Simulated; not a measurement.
Species: Ds. Configuration: [Rn] 5f14 6d9 7s1 (a chosen configuration; the ground configuration is not known).

All-electron calculation, scalar-relativistic Kohn-Sham, r2SCAN, spin-unpolarised, spherical densities, finite nucleus; meta-GGA in the generalised Kohn-Sham scheme; Fermi nuclear charge, rms radius 6.05 fm (estimated from 0.836 A^(1/3) + 0.57 fm); hard spherical wall at 7 bohr. Program: a radial shooting solver on a logarithmic mesh with Libxc functionals.

Energy parts (hartree):
| part | energy |
|---|---|
| total | -44680.0167 |
| kinetic | 58219.6615 |
| electron-nucleus | -118267.9094 |
| Hartree | 16027.0558 |
| exchange-correlation | -658.8246 |

Orbitals (lengths in bohr, moments of r in powers of bohr; <r^-3> diverges for s and p1/2; r(90%) holds 90 % of the orbital's charge):
| orbital | occ. | eigenvalue (hartree) | <r> | r(90%) | <r^4> | <r^-3> |
|---|---|---|---|---|---|---|
| 1s | 2 | -6728.853 | 0.01016 | 0.0193 | 6.992e-08 | - |
| 2s | 2 | -1358.976 | 0.04261 | 0.0674 | 8.616e-06 | - |
| 2p | 6 | -1034.289 | 0.04255 | 0.0700 | 0.00001010 | 106500 |
| 3s | 2 | -362.8440 | 0.1110 | 0.164 | 0.0003056 | - |
| 3p | 6 | -275.7873 | 0.1201 | 0.180 | 0.0004421 | 27840 |
| 3d | 10 | -220.6795 | 0.1108 | 0.171 | 0.0003559 | 2503 |
| 4s | 2 | -102.6675 | 0.2370 | 0.339 | 0.005723 | - |
| 4p | 6 | -74.42437 | 0.2644 | 0.381 | 0.009099 | 8027 |
| 4d | 10 | -53.35150 | 0.2731 | 0.402 | 0.01111 | 679.6 |
| 4f | 14 | -33.51438 | 0.2601 | 0.396 | 0.01029 | 158.8 |
| 5s | 2 | -25.94958 | 0.4715 | 0.663 | 0.08552 | - |
| 5p | 6 | -16.68116 | 0.5426 | 0.767 | 0.1533 | 2224 |
| 5d | 10 | -9.07140 | 0.6138 | 0.885 | 0.2676 | 165.9 |
| 5f | 14 | -2.06847 | 0.7517 | 1.14 | 0.7553 | 27.27 |
| 6s | 2 | -4.39058 | 0.9788 | 1.38 | 1.617 | - |
| 6p | 6 | -1.97411 | 1.234 | 1.77 | 4.320 | 414.8 |
| 6d | 9 | -0.20755 | 1.920 | 2.99 | 34.63 | 15.15 |
| 6f | 0 | 0.38059 | 4.422 | 5.74 | 506.9 | 0.1053 |
| 7s | 1 | -0.29073 | 2.605 | 3.83 | 87.99 | - |
| 7p | 0 | 0.02332 | 3.631 | 5.11 | 275.7 | 30.43 |
| 7d | 0 | 0.28273 | 4.361 | 5.76 | 521.9 | 3.197 |

The highest occupied level is 6d at -5.648 eV. The density falls to 0.001 e/bohr^3 at r = 4.40 bohr.

The calculation behind this needed 0.22 s of wall time on one thread (processor not recorded).
